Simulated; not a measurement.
The input (input.yaml):

```yaml
crystal:
  periodic: [false, false, false]
  atoms:
    - { symbol: Si, position_ang: [-0.544169, -0.093394, 0.402011] }
    - { symbol: H, position_ang: [0.946973, -0.152059, 1.289024] }
    - { symbol: Cl, position_ang: [2.267494, 0.263539, 0.663832] }
    - { symbol: C, position_ang: [-0.914736, 1.484934, -0.572746] }
    - { symbol: H, position_ang: [-1.99532, 1.532214, -0.802371] }
    - { symbol: H, position_ang: [-0.642076, 2.374418, 0.019502] }
    - { symbol: H, position_ang: [-0.365843, 1.504678, -1.529718] }
    - { symbol: Cl, position_ang: [-0.875423, -1.641129, -0.969632] }
basis:
  gaussian: { orbitals: "6-31G*" }
hamiltonian:
  xc: pbe
phonons: {}
```

Command:

```bash
$ dft run input.yaml --threads 1 --pin off --max-ram 2048MiB --backend cpu --events-out ev --progress --plain --runs-dir out
```

Hardware: 1 thread of Arm Neoverse V1, with other jobs on the host.

Question: Roughly how long does this run take, and how much memory?

Answer: 82 s, with a peak of 0.12 GiB, for 0 ionic steps.
